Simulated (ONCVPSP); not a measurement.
**astatine (At), ONCV: configuration errors across variants**

```
Element                 : astatine (At)
Generator               : ONCVPSP 4.0.1
Type                    : optimised norm-conserving Vanderbilt (ONCV)
Functional              : Wu-Cohen
Relativity              : fully relativistic
Frozen core             : [Xe] 4f14
Valence charge          : 17
Reference configuration : 5d10 6s2 6p5
Partial waves           : 6s: rc 1.65 bohr, ncon 5, nbas 10, qcut 3.2 1/bohr, 2 projectors, debl 2.2 Ha; 6p: rc 2.40 bohr, ncon 4, nbas 9, qcut 3.7 1/bohr, 2 projectors, debl 3.9 Ha; 5d: rc 1.65 bohr, ncon 4, nbas 8, qcut 10 1/bohr, 2 projectors, debl 1.8 Ha
Local potential         : polynomial inside 1.25 bohr (lpopt 5, dvloc0 2 Ha)
Core correction         : none
```

Open shells are filled in proportion to 2j + 1.

All-electron excitation energies from the reference (eV): (1) 5d10 6s2 6p4 10.739; (2) 5d10 6s2 6p3 29.745; (3) 5d10 6s2 6p2 57.734; (4) 5d10 6s2 6p1 95.263.

1 further variants failed, have other tests or too few solved ones, and are left out.

A true bound ghost makes a file unfit for plane-wave use even where its test errors are small: the radial tests pick states by their node count and pass the ghost by.

Errors AE − PS in meV (a dash: test not solved or not reliable):

| change | (1) | (2) | (3) | (4) | bound ghosts | GHOST(+) flags above zero |
| --- | --- | --- | --- | --- | --- | --- |
| base | +0.6 | +1.0 | -4.2 | -26 | s | p3/2, p1/2 |
| d: qcut 5.9 | +0.7 | +1.3 | -3.5 | -25 | s, d5/2 | p3/2, p1/2, d3/2 |
| d: qcut 7.8 | +0.6 | +1.1 | -4.0 | -26 | s | p3/2, p1/2, d3/2 |
| d: qcut 8.9 | +0.6 | +1.1 | -4.2 | -26 | s | p3/2, p1/2 |
| d: qcut 10.1 | +0.6 | +1.0 | -4.3 | -26 | s | p3/2, p1/2 |
| d: qcut 10.8 | +0.6 | +1.0 | -4.3 | -27 | s | p3/2, p1/2 |
| d: qcut 12 | +0.6 | +1.0 | -4.3 | -27 | s | p3/2, p1/2 |
| d: qcut 13 | +0.6 | +1.1 | -4.0 | -26 | s | p3/2, p1/2 |
| d: qcut 14 | +0.6 | +1.0 | -4.2 | -26 | s | p3/2, p1/2 |

Problem. Give the same row for: d: qcut 7.1.

Solution. +0.7, +1.3, -3.3, -24; bound ghosts: s, d3/2; GHOST(+) flags above zero: p3/2, p1/2.

Time and hardware: 10 timed runs behind this took 8.8 to 9.4 s of wall time each (median 8.9 s), on one thread (processor not recorded).
